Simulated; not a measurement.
Reactions of `[F][In]([F])[Br]`.

Program: an electronic-structure code. Geometries: PBE0-D4/def2-TZVP. ΔE: electronic, gas phase. CBS: MP2 limit from def2 TZ/QZ plus the TZ coupled-cluster correction, frozen cores. This one scheme is used for every species. DFT in def2-TZVPP. B3LYP here is the variant with VWN-RPA as its local correlation; programs differ in this. def2 core potentials past Kr. For Br, Ge, In, Ti outer-core shells are correlated without core-valence functions, which leaves a few kJ/mol of doubt a bond. Scalar relativity is left out up to krypton. Each species was taken in one conformer, which may not be the lowest.

```json
{"reaction": "`[F][In]([F])[Br]` + `[NH2][Ge][Cl]` → `[F][In]([F])[Cl]` + `[NH2][Ge][Br]`", "ωB97X-V (kcal/mol)": "3.1", "ωB97M-V (kcal/mol)": "3.1", "B3LYP-D4 (kcal/mol)": "2.9", "CCSD(T)/CBS(def2) (kcal/mol)": "3.3"}
{"reaction": "`[F][In]([F])[Br]` + `[F][Ti]([F])([F])[Br]` → `[F][In]([Br])[Br]` + `[F][Ti]([F])([F])[F]`", "ωB97X-V (kcal/mol)": "-26.2", "ωB97M-V (kcal/mol)": "-26.0", "B3LYP-D4 (kcal/mol)": "-24.8", "CCSD(T)/CBS(def2) (kcal/mol)": "-24.0"}
{"reaction": "`[F][In]([F])[Br]` + `COC(=N)Cl` → `C[O][In]([F])[F]` + `N=C(Cl)Br`", "ωB97X-V (kcal/mol)": "36.8", "ωB97M-V (kcal/mol)": "36.8", "B3LYP-D4 (kcal/mol)": "34.4", "CCSD(T)/CBS(def2) (kcal/mol)": "34.0"}
{"reaction": "`[F][In]([F])[Br]` + `[SiH3]OC1=N[SiH2]1` → `[F][In]([F])[O][SiH3]` + `BrC1=N[SiH2]1`", "ωB97X-V (kcal/mol)": "27.4", "ωB97M-V (kcal/mol)": "27.5", "B3LYP-D4 (kcal/mol)": "26.4", "CCSD(T)/CBS(def2) (kcal/mol)": "24.4"}
{"reaction": "`[F][In]([F])[Br]` + `[F][Al]([F])[Br]` → `[F][In]([Br])[Br]` + `[F][Al]([F])[F]`", "ωB97X-V (kcal/mol)": "-23.3", "ωB97M-V (kcal/mol)": "-24.1", "B3LYP-D4 (kcal/mol)": "-24.8", "CCSD(T)/CBS(def2) (kcal/mol)": "-25.3"}
```

Largest T1 diagnostic: 0.023, for `[F][Ti]([F])([F])[F]`.

Wall times of runs on species here (4 to 10 atoms): PBE0-D4/def2-TZVPP single point (15 runs), 0.35 to 6.5 s each; B3LYP-D4/def2-TZVPP single point (15 runs), 0.45 to 9 s each; B97M-V/def2-TZVPP single point (14 runs), 0.7 to 15 s each; wB97M-V/def2-TZVPP single point (15 runs), 0.95 to 21 s each; CCSD(T)/def2-TZVPP single point (15 runs), 2.7 s to 4.8 min each; PBE0-D4/def2-TZVP vibrational analysis (13 runs), 24 s to 3.1 min each. They ran on 2 to 4 threads of various AMD EPYC and Arm Neoverse processors (where recorded). Some hosts were shared, and the program was a development build.
